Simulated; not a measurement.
Program: an electronic-structure code.

The input (input.yaml):

```yaml
crystal:
  periodic: [false, false, false]
  atoms:
    - { symbol: F, position_ang: [-0.794639, 1.75469, -0.959698] }
    - { symbol: C, position_ang: [-0.018131, 0.431473, 1.460951] }
    - { symbol: C, position_ang: [0.048086, -0.838951, 1.018153] }
    - { symbol: Al, position_ang: [0.39485, 0.56916, -1.054123] }
    - { symbol: S, position_ang: [-0.108921, -1.17946, -2.307131] }
    - { symbol: H, position_ang: [0.886665, 1.003388, 1.695702] }
    - { symbol: H, position_ang: [-0.975139, 0.944899, 1.593826] }
    - { symbol: H, position_ang: [-0.851381, -1.425625, 0.807504] }
    - { symbol: H, position_ang: [1.005037, -1.361005, 0.902025] }
    - { symbol: H, position_ang: [1.914429, 0.963277, -0.88825] }
    - { symbol: H, position_ang: [-1.435557, -0.918945, -2.248459] }
magnetization:
  spin_polarized: true
  initial_magnetization: 1
basis:
  gaussian: { orbitals: def2-SVP }
hamiltonian:
  xc: r2scan
neb:
  order_check: false
  images: 5
  f_tol: 0.05
  max_iterations: 8
  initial_path: idpp
  final_atoms:
    - { symbol: F, position_ang: [0.32379895, 2.15074001, -0.65207734] }
    - { symbol: C, position_ang: [-0.34532998, 0.35730587, 1.42099738] }
    - { symbol: C, position_ang: [0.41948857, -0.70937274, 1.12572579] }
    - { symbol: Al, position_ang: [0.32899496, 0.52352024, -1.07278979] }
    - { symbol: S, position_ang: [-1.55155525, -0.20635379, -1.96880148] }
    - { symbol: H, position_ang: [0.06951206, 1.25190287, 1.89515248] }
    - { symbol: H, position_ang: [-1.41536648, 0.37176115, 1.18243239] }
    - { symbol: H, position_ang: [-0.01146438, -1.60581255, 0.66338752] }
    - { symbol: H, position_ang: [1.48557117, -0.74076401, 1.37461511] }
    - { symbol: H, position_ang: [1.70612181, -0.18166687, -1.40407291] }
    - { symbol: H, position_ang: [-0.94447243, -1.26835917, -2.54406914] }
```

Command:

```bash
$ dft run input.yaml --threads 2 --pin off --max-ram 3072MiB --backend cpu --events-out ev --progress --plain --runs-dir out
```

What happens when this is run?

The input was rejected before any iteration.

```
Error: a molecule whose nuclei and cores have a total charge of 56 cannot have a net charge of 0 together with 1 unpaired electrons
```

Cost: the r2SCAN/def2-SVP path search behind this (11 atoms in its input) lasted 0.04 s of wall time on 2 threads of Arm Neoverse V1. The host was shared, and the program was a development build.
